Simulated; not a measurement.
Rn XI, 76 electrons, occupied as [Xe] 4f14 5d8. All-electron calculation, Dirac Kohn-Sham, PBE, spin-unpolarised, spherical densities, finite nucleus; open shells fill j = l - 1/2 first; Fermi nuclear charge, rms radius 5.6915 fm. Program: a radial shooting solver on a logarithmic mesh with Libxc functionals.

Radial electron density D(r) = 4 pi r^2 rho(r):

| r (bohr) | D(r) (e/bohr) |
|---|---|
| 0.00229 | 47.09 |
| 0.002624 | 54.96 |
| 0.003006 | 63.61 |
| 0.003444 | 72.92 |
| 0.003977 | 83.27 |
| 0.004557 | 93.19 |
| 0.005221 | 102.9 |
| 0.005981 | 111.7 |
| 0.006853 | 119.3 |
| 0.007851 | 125.0 |
| 0.008995 | 128.3 |
| 0.01031 | 128.9 |
| 0.01181 | 127.1 |
| 0.01363 | 123.0 |
| 0.01562 | 118.4 |
| 0.0179 | 114.7 |
| 0.0205 | 113.8 |
| 0.02349 | 116.9 |
| 0.02691 | 124.8 |
| 0.03083 | 136.5 |
| 0.03533 | 149.4 |
| 0.04047 | 159.6 |
| 0.04674 | 163.6 |
| 0.05355 | 159.0 |
| 0.06135 | 148.2 |
| 0.07029 | 136.6 |
| 0.08053 | 130.5 |
| 0.09226 | 134.0 |
| 0.1057 | 144.8 |
| 0.1211 | 154.6 |
| 0.1387 | 153.8 |
| 0.1602 | 137.2 |
| 0.1836 | 113.7 |
| 0.2103 | 95.66 |
| 0.241 | 91.97 |
| 0.2761 | 100.0 |
| 0.3163 | 107.6 |
| 0.3624 | 103.5 |
| 0.4151 | 86.14 |
| 0.4756 | 63.45 |
| 0.5493 | 44.24 |
| 0.6293 | 34.64 |
| 0.721 | 30.69 |
| 0.826 | 27.56 |
| 0.9464 | 22.55 |
| 1.084 | 15.96 |
| 1.242 | 9.574 |
| 1.423 | 4.810 |
| 1.63 | 1.998 |
| 1.883 | 0.6258 |
| 2.157 | 0.1622 |
| 2.472 | 0.03145 |
| 2.832 | 0.004353 |
| 3.244 | 0.0004096 |

D(r) has 4 maxima, at r = 0.00998, 0.0464, 0.129, 0.327 bohr, and minima at 0.0199, 0.0825, 0.232 bohr, inside which lie 2.04, 11.03, 30.06 electrons.

The run behind this took 0.16 s on one thread (processor not recorded).
